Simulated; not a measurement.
A set of 12 reactions (ligand exchange), with CCSD(T)/CBS values in kJ/mol:

| reaction | ΔE |
| --- | --- |
| `C[O][Y]([CH3])[OH]` + HCl → `C[O][Y]([CH3])[Cl]` + H₂O | -66.2 |
| `C[O][Y]([CH3])[OH]` + CH₃OH → `C[O][Y]([CH3])[O]C` + H₂O | -5.3 |
| `[O]=[W]([OH])([OH])([OH])[F]` + CH₃OH → `C[O][W](=[O])([OH])([OH])[F]` + H₂O | -21.1 |
| `[O]=[W]([OH])([OH])([OH])[F]` + H–F → `[O]=[W]([OH])([OH])([F])[F]` + H₂O | -20.4 |
| `[F][Mg-]1[O]C=CC=[O+]1` + HCl → `[F][Mg][Cl]` + `O=C/C=C\O` | 72.5 |
| `C[O][Y]([CH3])[OH]` + H–F → `C[O][Y]([CH3])[F]` + H₂O | -54.5 |
| `C[O][Y]([CH3])[OH]` + H–F → `[CH3][Y]([OH])[F]` + CH₃OH | -49.1 |
| `[O]=[W]([OH])([OH])([OH])[F]` + HCl → `[O]=[W]([OH])([OH])([F])[Cl]` + H₂O | -13.1 |
| `[F][Mg-]1[O]C=CC=[O+]1` + CH₃SH → `C[S][Mg][F]` + `O=C/C=C\O` | 156.8 |
| `[F][Mg-]1[O]C=CC=[O+]1` + HBr → `[F][Mg][Br]` + `O=C/C=C\O` | 63.4 |
| `[O]=[W]([OH])([OH])([OH])[F]` + HCl → `[O]=[W]([OH])([OH])([OH])[Cl]` + H–F | 26.0 |
| `[F][Mg-]1[O]C=CC=[O+]1` + H₂S → `[F][Mg][SH]` + `O=C/C=C\O` | 138.4 |

Program: an electronic-structure code. Geometries: PBE0-D4/def2-TZVP. ΔE: electronic, gas phase. CBS: MP2 limit from def2 TZ/QZ plus the TZ coupled-cluster correction, frozen cores. This one scheme is used for every species. Double bonds are as drawn, so ΔE can hold a change between cis and trans. DFT in def2-TZVPP. B3LYP here is the variant with VWN-RPA as its local correlation; programs differ in this. def2 core potentials past Kr. For Br, Mg, W, Y outer-core shells are correlated without core-valence functions, which leaves a few kJ/mol of doubt a bond. Scalar relativity is left out up to krypton. One conformer a species, not always the lowest.

(1) Give the mean, mean absolute and largest difference (level minus CCSD(T)/CBS, kJ/mol) for: ωB97X-V, ωB97M-V, B2PLYP, PBE, r2SCAN, B3LYP, HF/def2-TZVPP, MP2/def2-TZVPP, CCSD(T)/def2-TZVPP, HF/def2-QZVPP, SCS-MP2/def2-QZVPP, HF/CBS(def2), MP2/CBS(def2), CCSD/CBS(def2). (Best estimate.)

The largest T1 diagnostic in the set is 0.022, for `[O]=[W]([OH])([OH])([OH])[Cl]` (customary mark 0.02).

CCSD(T)/CBS is a level of theory with its own doubt, and the functionals carry their triple-zeta basis error, so these figures describe this set and don't rank the functionals.

Results:

(1) The program gave:
| level | mean | mean absolute | largest |
| --- | --- | --- | --- |
| ωB97X-V | 0.0 | 7.5 | 22.8 |
| ωB97M-V | -0.7 | 7.0 | 18.4 |
| B2PLYP | -0.8 | 4.7 | 11.2 |
| PBE | -7.4 | 12.2 | -25.1 |
| r2SCAN | -2.8 | 7.3 | 19.0 |
| B3LYP | -0.6 | 8.3 | 24.1 |
| HF/def2-TZVPP | 6.1 | 12.5 | 33.9 |
| MP2/def2-TZVPP | -3.0 | 6.5 | -14.0 |
| CCSD(T)/def2-TZVPP | 0.5 | 3.5 | 5.8 |
| HF/def2-QZVPP | 6.3 | 13.7 | 33.6 |
| SCS-MP2/def2-QZVPP | -0.4 | 1.9 | -6.5 |
| HF/CBS(def2) | 6.3 | 13.8 | 33.6 |
| MP2/CBS(def2) | -3.5 | 4.9 | -19.8 |
| CCSD/CBS(def2) | 2.2 | 3.1 | 7.9 |

Wall times of runs on species here (2 to 15 atoms): PBE0-D4/def2-TZVPP single point (23 runs), 0.15 to 6.5 s each on 2 to 4 threads, plus one NVIDIA H100 GPU for 2 of the runs; B97M-V/def2-TZVPP single point (21 runs), 0.45 to 16 s each on 2 to 4 threads; wB97M-V/def2-TZVPP single point (23 runs), 0.55 to 21 s each on 2 to 4 threads, plus one NVIDIA H100 GPU for 2 of the runs; CCSD(T)/def2-TZVPP single point (23 runs), 0.25 s to 11 min each on 2 to 4 threads, plus one NVIDIA H100 GPU for 2 of the runs; MP2/def2-QZVPP single point (13 runs), 3.5 to 39 s each on 2 to 4 threads, plus one NVIDIA H100 GPU for 2 of the runs; PBE0-D4/def2-TZVP vibrational analysis (21 runs), 0.8 s to 3.3 min each on 2 to 4 threads. They ran on various AMD EPYC, Arm Neoverse and Intel Xeon processors (where recorded). Some hosts and some GPUs were shared, and the program was a development build.
